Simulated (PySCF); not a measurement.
Chain-length series, n-germane amino/formyl (end groups after the name). Gas-phase values, no solvent. One relaxed conformer stands for each flexible species; it need not be the lowest. Strings in code marks are SMILES.

Method: B3LYP-D3(BJ)/def2-TZVP // PBE0-D4/def2-SVP in PySCF 2.14.0. B3LYP has the VWN-RPA correlation part, as in Gaussian. 

| n | species | HOMO (eV) |
|---|---|---|
| 2 | `[GeH2]([GeH2][CH]=O)[NH2]` | -6.71 |
| 3 | `[NH2][GeH2][GeH2][GeH2][CH]=O` | -6.67 |
| 4 | `[NH2][GeH2][GeH2][GeH2][GeH2][CH]=O` | -6.48 |
| 5 | `[NH2][GeH2][GeH2][GeH2][GeH2][GeH2][CH]=O` | -6.46 |
| 6 | `[NH2][GeH2][GeH2][GeH2][GeH2][GeH2][GeH2][CH]=O` | -6.45 |

**Question.** Fit the HOMO to a + b/n by least squares and give the limit of the infinite chain.

**Answer.** a = -6.30 eV and b = -0.88 eV, with a largest residual of 0.08 eV. The limit a is a rough one: the HOMO doesn't follow a straight line in 1/n, with most of its rise between n = 3 and n = 4, and the conformers may differ in kind along the series.
